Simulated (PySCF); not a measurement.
C3HF2N2 (charge -1).
Atom-mapped SMILES: `[F:1][c:2]1[cH:3][n:4][c:5]([F:6])[n-:7]1`

Geometry (PBE0-D3(BJ)/def2-SVP, Å), atoms numbered from 1 in this order:
```
atom  x, y, z in Å
F1    -0.8390   -0.9096    2.3509
C2    -0.3420   -0.4125    1.1973
C3    -0.3504    0.9029    0.7730
N4     0.2672    0.9335   -0.4614
C5     0.5713   -0.3335   -0.6384
F6     1.2061   -0.7420   -1.7572
N7     0.2465   -1.2218    0.3003
H8    -0.7487    1.7932    1.2632
```

NICS = −σ at a ghost point: NICS(0) at the centroid of the ring atoms, NICS(1) 1 Å to either side along the normal of their mean plane, zz for the tensor component along that normal. Level: GIAO PBE0/pcSseg-1 (PySCF, non-relativistic, gas phase) on the PBE0-D3(BJ)/def2-SVP geometry, one conformer.

Ring bond lengths (Å), with Mayer bond orders in brackets: C2–C3 1.382 (1.50), C3–N4 1.381 (1.27), N4–C5 1.315 (1.60), C5–N7 1.333 (1.46), N7–C2 1.344 (1.40).

Problem. What do the NICS probes read (ppm)?

Solution. 
| ring | type | NICS(0) | NICS(1), two faces | NICS(1)zz, two faces | rms pucker (Å) | centre to ring atoms, mean (Å) |
| --- | --- | --- | --- | --- | --- | --- |
| C2–C3–N4–C5–N7 | 5-membered ring with 2 N; formal bonds all aromatic | -14.6 | -10.3 / -10.3 | -27.2 / -27.2 | 0.00 | 1.15 |

Problem. What can be read from them?

Solution. 
- C2–C3–N4–C5–N7: mean NICS(1)zz -27.2 ppm, shielded, aromatic by this magnetic criterion (flat ring, no four-coordinate atom).

Problem. How equal are the bonds by HOMA? Use HOMA with the parameters of Krygowski (1993).

Solution. 
- C2–C3–N4–C5–N7: HOMA 0.95; the largest term is that of C3–N4, α(R − Ropt)² = 0.20. The geometric and the magnetic index point the same way.

Problem. Give the inner angles of the rings and the Hirshfeld charges of the ring atoms.

Solution. 
- C2–C3–N4–C5–N7: C2 111.8° (+0.019 e), C3 107.0° (-0.151 e), N4 101.7° (-0.320 e), C5 119.4° (+0.080 e), N7 100.1° (-0.328 e); sum 540.0° against 540° for a flat convex ring.

Problem. What are the shieldings of the ring atoms and their hydrogens in the same run (means over atoms taken as equivalent)?

Solution. 
```tsv
atoms	environment	σ isotropic (ppm)	principal values of the symmetric part, first atom (ppm)
C2	aromatic C–F carbon	25.0	-27.9, 47.2, 55.6
C3	aromatic CH next to a ring nitrogen	90.4	47.8, 96.3, 127.3
N4	ring nitrogen	27.5	-142.5, 22.1, 202.9
C5	aromatic C–F carbon	27.6	-40.6, 47.5, 76.1
N7	two-coordinate ring nitrogen	39.0	-101.0, 22.9, 195.0
H8	aromatic hydrogen	25.88	23.4, 25.7, 28.6
```

Problem. How do the values depend on the level or the medium?

Solution. 
```csv
level,"NICS(0), C2–C3–N4–C5–N7","mean NICS(1)zz, C2–C3–N4–C5–N7"
"PBE0/pcSseg-1, gas",-14.6,-27.2
"wB97X-D/pcSseg-2, gas",-13.2,-26.9
```

The geometry is the same throughout.

Wall times with 8 atoms in the input: PBE0/pcSseg-1 NMR shielding, 7.8 s; wB97X-D/pcSseg-2 NMR shielding, 37 s. They ran on one thread (processor not recorded). The times give a sense of scale, and aren't a controlled comparison.
